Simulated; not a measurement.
Reactions of `O[SiH](F)[SiH2]I`.

Computed with an electronic-structure code on PBE0-D4/def2-TZVP structures; ΔE is electronic, products minus reactants. CBS: MP2 limit from def2 TZ/QZ plus the TZ coupled-cluster correction, frozen cores. This one scheme is used for every species. DFT in def2-TZVPP. Elements past krypton have def2 core potentials. For Ga, Ge, I outer-core shells are correlated without core-valence functions, which leaves a few kJ/mol of doubt a bond. Scalar relativity is left out up to krypton. One conformer a species, not always the lowest.

| reaction | CCSD(T)/CBS(def2) (kJ/mol) |
| --- | --- |
| `O[SiH](F)[SiH2]I` + `O[SiH2]F` → `O[SiH](F)O[SiH2]F` + `[SiH3]I` | ? |
| `O[SiH](F)[SiH2]I` + `[CH3][GaH][F]` → `C[SiH2][SiH](O)F` + `[F][GaH][I]` | ? |
| `O[SiH](F)[SiH2]I` + H₂ → `[SiH3]I` + `O[SiH2]F` | ? |
| `O[SiH](F)[SiH2]I` + HCl → `Cl[SiH2]I` + `O[SiH2]F` | -97 |
| `O[SiH](F)[SiH2]I` + CH₃SH → `CS[SiH](O)F` + `[SiH3]I` | -71 |
| `O[SiH](F)[SiH2]I` + `[NH2][GeH3]` → `O[SiH](F)[NH][GeH3]` + `[SiH3]I` | -93 |
| `O[SiH](F)[SiH2]I` + `OC([SiH3])Cl` → `O[SiH](F)[SiH2][SiH3]` + `OC(Cl)I` | 115 |
| `O[SiH](F)[SiH2]I` + H₂ → `O[SiH](F)[SiH3]` + HI | 74 |
| `O[SiH](F)[SiH2]I` + CH₃OH → `CO[SiH](O)F` + `[SiH3]I` | -127 |
| `O[SiH](F)[SiH2]I` + H–F → `O[SiH](F)[SiH2]F` + HI | -20 |

(1) Fill in the missing values. (Best estimate.)

Largest T1 diagnostic: 0.013, for `O[SiH](F)[SiH2][SiH3]`.

Answers

(1) The calculation gave: `O[SiH](F)[SiH2]I` + `O[SiH2]F` → `O[SiH](F)O[SiH2]F` + `[SiH3]I`: -142.2 kJ/mol; `O[SiH](F)[SiH2]I` + `[CH3][GaH][F]` → `C[SiH2][SiH](O)F` + `[F][GaH][I]`: -37.3 kJ/mol; `O[SiH](F)[SiH2]I` + H₂ → `[SiH3]I` + `O[SiH2]F`: -22.7 kJ/mol.

Wall times of runs on species here (2 to 12 atoms): PBE0-D4/def2-TZVPP single point (23 runs), 0.05 to 6 s each on 2 to 4 threads; PBE0-D4/def2-TZVP vibrational analysis (22 runs), 0.15 s to 6.1 min each on 2 to 4 threads, plus one NVIDIA H100 GPU for one of the runs. They ran on various AMD EPYC, Arm Neoverse and Intel Xeon processors (where recorded). Some hosts and some GPUs were shared, and the program was a development build.
